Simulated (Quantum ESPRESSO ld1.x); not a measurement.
Input (ld1.x (Quantum ESPRESSO 7.5)):

```
 &input
    atom='O',
    iswitch=1,
    rel=2,
    dft='BLYP',
    config='[He] 2s2 2p3',
    cau_fact=205.554,
    rel_dist='average',
    verbosity='high',
    lsmall=.true.,
    prefix='ld1',
    max_out_wfc=37,
    file_charge='ld1.rho',
 /
```

Command: `OMP_NUM_THREADS=1 ld1.x < ld1.in > ld1.out`

Output (excerpt):

```
     Program LD1 v.7.5 starts

     --------------------------- All-electron run ----------------------------

     dirac relativistic calculation

     atomic number is  8.00
     dft =BLYP   lsd =0 sic =0 latt =0  beta=0.20 tr2=1.0E-14
     Exchange-correlation= BLYP
                           (   1   3   1   3   0   0   0)
     mesh =1837 r(mesh) = 100.33940 a.u. xmin = -8.00 dx = 0.00800
     1 Ry =  13.60569312 eV, c = 205.55400000

     n l j   nl                  e(Ry)          e(Ha)          e(eV)
     Spin orbit split results
     1 0 0.5 1S 1( 2.00)     -39.254438077     -19.627219039   -534.0838382
     2 0 0.5 2S 1( 2.00)      -2.903130027      -1.451565013    -39.4990962
     2 1 0.5 2P 1( 1.00)      -1.798702136      -0.899351068    -24.4725893
     2 1 1.5 2P 1( 2.00)      -1.797245992      -0.898622996    -24.4527774
     Averaged results
     1 0     1S 1( 2.00)     -39.254438077     -19.627219039   -534.0838382
     2 0     2S 1( 2.00)      -2.903130027      -1.451565013    -39.4990962
     2 1     2P 1( 3.00)      -1.797731374      -0.898865687    -24.4593814

     final scf error:  4.5E-15 reached in  33 iterations

     Etot =    -148.890284 Ry,     -74.445142 Ha,   -2025.755510 eV

     Ekin =     148.641388 Ry,      74.320694 Ha,    2022.369112 eV
     Encl =    -345.297683 Ry,    -172.648841 Ha,   -4698.014309 eV
     Eh   =      63.584204 Ry,      31.792102 Ha,     865.107162 eV
     Exc  =     -15.818193 Ry,      -7.909096 Ha,    -215.217475 eV

     normalization and overlap integrals

     s(1S/1S) =  1.000000  <r> =   0.1996  <r2> =    0.0538  r(max) =   0.1291
     LC norm =  0.99965567 + SC norm =  0.00034433 =  1.00000000
     s(2S/2S) =  1.000000  <r> =   1.0861  <r2> =    1.4193  r(max) =   0.8526
     LC norm =  0.99995817 + SC norm =  0.00004183 =  1.00000000
     s(2P/2P) =  1.000000  <r> =   1.1098  <r2> =    1.5778  r(max) =   0.7746
     LC norm =  0.99996446 + SC norm =  0.00003554 =  1.00000000
     s(2P/2P) =  1.000000  <r> =   1.1104  <r2> =    1.5796  r(max) =   0.7746
     LC norm =  0.99996449 + SC norm =  0.00003551 =  1.00000000

     LC charge =  6.99912112 + SC charge =  0.00087888 =  7.00000000

     ------------------------ End of All-electron run ------------------------
```

Run on one thread of a shared host, so times are rough (Intel(R) Xeon(R) Processor @ 2.60GHz): 0.35 s of CPU time, 0.83 s wall, 33 iterations on 1837 mesh points.
